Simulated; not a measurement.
Caution: the restricted solution is unstable towards spin-unrestricted or complex orbitals, so a lower solution exists and this singlet may not be the ground state.  The multiplicity was assumed; other spin states weren't computed.

B3LYP has the VWN-RPA correlation part, as in Gaussian. 

Cartesian coordinates (Å):
```xyz
18

Cr     0.0003    -0.0012     0.8663
Cr    -0.0006     0.0017    -0.8663
O      1.9566    -0.0039     1.1054
O      1.9554    -0.0002    -1.1074
C      2.5673    -0.0030    -0.0013
H      3.6742    -0.0053    -0.0019
O      0.0025     1.9546     1.1097
O      0.0014     1.9582    -1.1031
C      0.0024     2.5677     0.0043
H      0.0032     3.6746     0.0061
O     -1.9559     0.0004     1.1074
O     -1.9570     0.0041    -1.1054
C     -2.5677     0.0027     0.0013
H     -3.6746     0.0032     0.0019
O     -0.0016    -1.9578     1.1031
O     -0.0028    -1.9542    -1.1096
C     -0.0021    -2.5673    -0.0043
H     -0.0010    -3.6742    -0.0061
```
Charge 0, multiplicity 1.

Question: What is the computed LUMO, HOMO–LUMO gap, HOMO, fall of the energy when the singlet is solved spin-unrestricted and dipole moment (B3LYP-D3(BJ)/def2-TZVP // r2SCAN-D4/def2-SVP)?

Answer: 
```
Item                                                                Value
---------------------------------------------------------------  --------
LUMO                                                             -3.00 eV
HOMO–LUMO gap                                                     3.33 eV
HOMO                                                             -6.33 eV
fall of the energy when the singlet is solved spin-unrestricted  0.824 eV
dipole moment                                                      0.00 D
```
